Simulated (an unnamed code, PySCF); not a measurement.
In(H)2(F)(AsH3) (AsFH₅In), SMILES [AsH3].[InH2][F] (of its parts, which are bonded in the computed structure), neutral, multiplicity 1.

The structure is a stationary point at B3LYP-D3(BJ)/def2-SVP. The structure was generated by enumeration; whether it is a known compound was not checked. The def2 effective core potentials stand for the cores of In; spin–orbit coupling is left out.

Vertical ionisation energy (IE) and electron affinity (EA) in eV. Rows of orbital energies are one-electron estimates. Where ΔSCF, EOM or ADC give a negative EA the extra electron is unbound and the value depends on the basis.

```
level                                                                   IE     EA
-------------------------------------------------------------------  -----  -----
−ε(HOMO), −ε(LUMO), r2SCAN/def2-TZVPD (PySCF)                         7.25   1.34
−ε(HOMO), −ε(LUMO), PBE/def2-TZVPD (PySCF)                            6.92   1.74
ΔSCF, PBE0/def2-SVPD (unnamed code), final states of multiplicity 2 and 2  10.24  -0.38
ΔSCF, PBE/def2-SVPD (unnamed code), final states of multiplicity 2 and 2    9.81  -0.26
```

What vertical singlet–triplet gap does ΔSCF give with PBE0/def2-SVPD (unnamed code) and with PBE/def2-SVPD (unnamed code)? (An estimate is asked for; the answer gives what the named calculation found.)

5.72 and 5.23 eV (triplet above singlet where positive).
